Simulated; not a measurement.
The numbers below are computed, except where a source is named.
All-electron atom: Cn I in [Rn] 5f14 6d9 7s2 7p1 (a chosen configuration; the ground configuration is not known). Level of theory: Dirac Kohn-Sham, PBEsol, spin-unpolarised, spherical densities, finite nucleus; open shells fill j = l - 1/2 first; Fermi nuclear charge, rms radius 6.07 fm (estimated from 0.836 A^(1/3) + 0.57 fm) (a radial shooting solver on a logarithmic mesh with Libxc functionals).

Normalised radial functions P(r) = r R(r) (large component), r in bohr:

| r | 5f5/2 | 6d5/2 | 7p3/2 |
|---|---|---|---|
| 0.000626 | 0.0000 | 0.0000 | 0.0003 |
| 0.0007405 | 0.0000 | 0.0000 | 0.0004 |
| 0.0008759 | 0.0000 | 0.0000 | 0.0005 |
| 0.001036 | 0.0000 | 0.0000 | 0.0007 |
| 0.001226 | 0.0000 | 0.0000 | 0.0009 |
| 0.001438 | 0.0000 | 0.0000 | 0.0012 |
| 0.001702 | 0.0000 | 0.0001 | 0.0016 |
| 0.002013 | 0.0000 | 0.0001 | 0.0022 |
| 0.002381 | 0.0000 | 0.0002 | 0.0029 |
| 0.002817 | 0.0000 | 0.0003 | 0.0039 |
| 0.003332 | 0.0000 | 0.0004 | 0.0051 |
| 0.003941 | 0.0000 | 0.0007 | 0.0067 |
| 0.004662 | 0.0001 | 0.0011 | 0.0087 |
| 0.005515 | 0.0001 | 0.0017 | 0.0112 |
| 0.006524 | 0.0002 | 0.0026 | 0.0144 |
| 0.007718 | 0.0003 | 0.0040 | 0.0182 |
| 0.00913 | 0.0005 | 0.0062 | 0.0226 |
| 0.01071 | 0.0009 | 0.0093 | 0.0274 |
| 0.01267 | 0.0016 | 0.0141 | 0.0329 |
| 0.01499 | 0.0028 | 0.0210 | 0.0384 |
| 0.01774 | 0.0049 | 0.0309 | 0.0433 |
| 0.02098 | 0.0085 | 0.0445 | 0.0468 |
| 0.02482 | 0.0144 | 0.0628 | 0.0475 |
| 0.02936 | 0.0243 | 0.0862 | 0.0442 |
| 0.03473 | 0.0401 | 0.1145 | 0.0354 |
| 0.04108 | 0.0650 | 0.1462 | 0.0205 |
| 0.0486 | 0.1028 | 0.1776 | -0.0001 |
| 0.05749 | 0.1578 | 0.2023 | -0.0242 |
| 0.068 | 0.2342 | 0.2112 | -0.0470 |
| 0.08044 | 0.3338 | 0.1937 | -0.0619 |
| 0.0944 | 0.4474 | 0.1442 | -0.0619 |
| 0.1117 | 0.5755 | 0.0553 | -0.0427 |
| 0.1321 | 0.6909 | -0.0620 | -0.0050 |
| 0.1563 | 0.7600 | -0.1827 | 0.0412 |
| 0.1848 | 0.7430 | -0.2681 | 0.0779 |
| 0.2187 | 0.6046 | -0.2774 | 0.0856 |
| 0.2587 | 0.3296 | -0.1866 | 0.0533 |
| 0.306 | -0.0622 | -0.0069 | -0.0116 |
| 0.362 | -0.5110 | 0.2078 | -0.0821 |
| 0.4282 | -0.9276 | 0.3747 | -0.1216 |
| 0.5065 | -1.2210 | 0.4157 | -0.1033 |
| 0.5992 | -1.3336 | 0.2949 | -0.0272 |
| 0.7088 | -1.2638 | 0.0382 | 0.0769 |
| 0.8318 | -1.0714 | -0.2653 | 0.1612 |
| 0.9839 | -0.8059 | -0.5617 | 0.1966 |
| 1.164 | -0.5421 | -0.7668 | 0.1607 |
| 1.377 | -0.3255 | -0.8500 | 0.0613 |
| 1.629 | -0.1735 | -0.8197 | -0.0760 |
| 1.927 | -0.0814 | -0.7099 | -0.2201 |
| 2.279 | -0.0332 | -0.5612 | -0.3449 |
| 2.696 | -0.0115 | -0.4081 | -0.4339 |
| 3.189 | -0.0033 | -0.2730 | -0.4798 |
| 3.773 | -0.0008 | -0.1671 | -0.4832 |
| 4.463 | -0.0001 | -0.0929 | -0.4517 |
| 5.279 | 0.0000 | -0.0464 | -0.3960 |
| 6.195 | 0.0000 | -0.0214 | -0.3292 |
| 7.329 | 0.0000 | -0.0083 | -0.2529 |
| 8.669 | 0.0000 | -0.0027 | -0.1789 |
| 10.26 | 0.0000 | -0.0007 | -0.1157 |
| 12.13 | 0.0000 | -0.0001 | -0.0678 |
| 14.35 | 0.0000 | 0.0000 | -0.0357 |
| 16.98 | 0.0000 | 0.0000 | -0.0168 |

5f5/2: eigenvalue -78.050 eV, 1 radial node at r = 0.299 bohr, <r> = 0.703 bohr, 90 % of the charge inside 1.06 bohr. 6d5/2: eigenvalue -9.113 eV, 3 radial nodes at r = 0.121, 0.308, 0.724 bohr, <r> = 1.77 bohr, 90 % of the charge inside 2.70 bohr. 7p3/2 (empty): eigenvalue -1.065 eV, 5 radial nodes at r = 0.0485, 0.135, 0.298, 0.627, 1.49 bohr, <r> = 4.81 bohr, 90 % of the charge inside 7.66 bohr.

Run time: the calculation behind this took 0.29 s of wall time on one thread (processor not recorded).
